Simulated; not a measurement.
Program: an electronic-structure code. Geometries: PBE0-D4/def2-TZVP. ΔE: electronic, gas phase. CCSD(T)/CBS is the MP2 limit (def2-TZVPP, def2-QZVPP) plus CCSD(T) − MP2 in def2-TZVPP, frozen cores. This one scheme is used for every species. Functionals use def2-TZVPP. For Br outer-core shells are correlated without core-valence functions, which leaves a few kJ/mol of doubt a bond. Scalar relativity is left out up to krypton. Each species was taken in one conformer, which may not be the lowest. Close contacts that the SMILES don't draw, and that count in the energies: Br···Al 2.67 Å in `[CH3][AlH][SiH2]Br`.

Reaction (cleavage of the Si–Al bond): `[CH3][AlH][SiH2]Br` + `C=N` → `C=N[SiH2]Br` + `[CH3][AlH2]`

`[CH3][AlH][SiH2]Br`:

Cartesian coordinates in Å:
```
C 0.474 1.116 -1.395
Al 0.775 0.223 0.313
Si -0.665 -1.615 0.929
Br -1.443 0.455 1.773
H -0.523 0.916 -1.793
H 1.203 0.773 -2.137
H 0.592 2.199 -1.299
H 1.968 0.514 1.314
H -1.828 -2.118 0.148
H -0.553 -2.462 2.147
```

`C=N`:

Cartesian coordinates in Å:
```
C -0.180 0.116 0.326
N 0.138 -0.755 -0.527
H 0.127 1.168 0.292
H -0.807 -0.177 1.170
H 0.723 -0.353 -1.261
```

`C=N[SiH2]Br`:

```xyz
8

C    -1.292    0.336    0.779
N    -0.659   -0.567    0.171
Si    0.952   -0.341   -0.432
Br    0.882   -0.469   -2.640
H    -0.895    1.344    0.981
H    -2.306    0.145    1.146
H     1.514    0.991   -0.076
H     1.803   -1.440    0.070
```

`[CH3][AlH2]`:

Cartesian coordinates in Å:
```
C 0.253 0.854 0.091
Al -0.312 -0.999 -0.135
H -0.588 1.552 0.098
H 0.764 0.966 1.055
H 0.963 1.172 -0.678
H -1.743 -1.477 0.367
H 0.663 -2.067 -0.798
```

```
             level  ΔE (kcal/mol)  difference from CCSD(T)/CBS
         r2SCAN-D4           -4.5                          1.6
           ωB97X-V           -6.6                         -0.5
           ωB97M-V           -6.4                         -0.3
            B2PLYP           -8.0                         -1.9
               PBE           -1.2                          4.9
            r2SCAN           -4.5                          1.6
     HF/def2-TZVPP          -14.0                         -7.9
    MP2/def2-TZVPP           -8.0                         -1.9
SCS-MP2/def2-TZVPP           -8.9                         -2.8
CCSD(T)/def2-TZVPP           -5.6                          0.5
     HF/def2-QZVPP          -14.6                         -8.5
    MP2/def2-QZVPP           -8.5                         -2.4
SCS-MP2/def2-QZVPP           -9.4                         -3.3
      HF/CBS(def2)          -14.6                         -8.5
     MP2/CBS(def2)           -8.5                         -2.4
    CCSD/CBS(def2)           -7.1                         -1.0
       CCSD(T)/CBS           -6.1                            0
```

Largest T1 diagnostic among the species: 0.012.

From PBE to PBE0 (25 % exact exchange), in def2-TZVPP and without D4, ΔE moves by −1.8 kcal/mol. In def2-TZVPP, CCSD(T) changes the Hartree–Fock value by +8.5 kcal/mol (the triples alone add +1.1 kcal/mol) and MP2 changes it by +6.0 kcal/mol.

CCSD(T)/CBS has its own doubt, a few kJ/mol and more with outer-core shells, so smaller differences from it don't rank the levels.

Wall-clock times of runs on species here (5 to 10 atoms): PBE0-D4/def2-TZVPP single point (4 runs), 0.8 to 6 s each on 2 to 4 threads; B97M-V/def2-TZVPP single point (3 runs), 3.2 to 7 s each on 2 to 4 threads; wB97M-V/def2-TZVPP single point (4 runs), 3.5 to 23 s each on 2 to 4 threads; PBE0-D4/def2-TZVP relaxation (4 runs), 4.3 to 49 s each on 2 to 4 threads; CCSD(T)/def2-TZVPP single point (4 runs), 2.5 s to 4.1 min each on 2 to 4 threads; CCSD(T)/def2-QZVPP single point (2 runs), 21 s to 6.2 min each on 2 threads. They ran on Arm Neoverse N1 or Arm Neoverse V2 (where recorded). Some hosts were shared, so the times are rough. The program was a development build.
